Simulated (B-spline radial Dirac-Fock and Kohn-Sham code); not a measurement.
**3d5/2 emission of Fm⁵⁺**

System: fermium as Fm⁵⁺, [Rn] 5f9.

These are calculated numbers from a radial finite-basis atomic code; the model is independent-particle radiative and Coulomb Auger rates from relativistic LDA hole-state orbitals, with Dirac-Fock energies.

```
 line  multipole  energy (eV)  rate (s⁻¹)  share (%)
  Mζ1         E1       3110.3    1.11e+13       2.52
  Mα2         E1       3903.4    1.91e+13       4.34
  Mα1         E1       3921.4    3.75e+14       85.2
M5-O3         E1       4218.5    2.76e+12      0.626
M5-P3         E1       4488.6    5.18e+11      0.118
M5-O6         E1       4496.0    1.54e+12      0.350
M5-O7         E1       4498.3    3.02e+13       6.86
```

The listed lines hold 100.0 % of the radiative rate. The radiative width is 0.290 eV in the length form and 0.290 eV in the velocity form; the two differ because the transition energies are not eigenvalue differences of the potential that gave the orbitals.
